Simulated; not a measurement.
Isolated molecules relaxed with PBE0-D4/def2-TZVP; ΔE leaves out vibrations. CBS: MP2 limit from def2 TZ/QZ plus the TZ coupled-cluster correction, frozen cores. For Ge outer-core shells are correlated without core-valence functions, which leaves a few kJ/mol of doubt a bond. Scalar relativity is left out up to krypton. One conformer a species, not always the lowest.

Reaction (redistribution): `[OH][GeH]([F])[SiH2]Cl` + `[SiH3]SC[SiH2]Cl` → `[OH][GeH]([F])[S][SiH3]` + `Cl[SiH2]C[SiH2]Cl`

| species | CCSD(T)/CBS(def2) energy (Eh) |
| --- | --- |
| `[OH][GeH]([F])[SiH2]Cl` | -3002.45495 |
| `[SiH3]SC[SiH2]Cl` | -1478.04291 |
| `[OH][GeH]([F])[S][SiH3]` | -2941.05294 |
| `Cl[SiH2]C[SiH2]Cl` | -1539.49372 |

Question: Work out ΔE.

Answer: ΔE = (-2941.05294) + (-1539.49372) − (-3002.45495) − (-1478.04291) = -0.04880 Eh = -128.1 kJ/mol.

Largest T1 diagnostic among the species: 0.012.

From PBE to PBE0 (25 % exact exchange), in def2-TZVPP and without D4, ΔE moves by −9.9 kJ/mol. The D4 term adds +4.2 kJ/mol with B3LYP and +2.4 kJ/mol with PBE0; it sums over pairs of atoms, weighted by their polarisabilities, and B3LYP, whose exchange is more repulsive, gets the larger term.

B3LYP here is the variant with VWN-RPA as its local correlation; programs differ in this.

Wall-clock times of runs on species here: CCSD(T)/def2-TZVPP single point (4 runs), 7 s to 5.7 min each. They ran on 2 to 4 threads of Arm Neoverse V1 or Intel Xeon Platinum 8375C (where recorded), plus one NVIDIA H100 GPU for one of the runs. Some shared hosts and GPUs; development build.
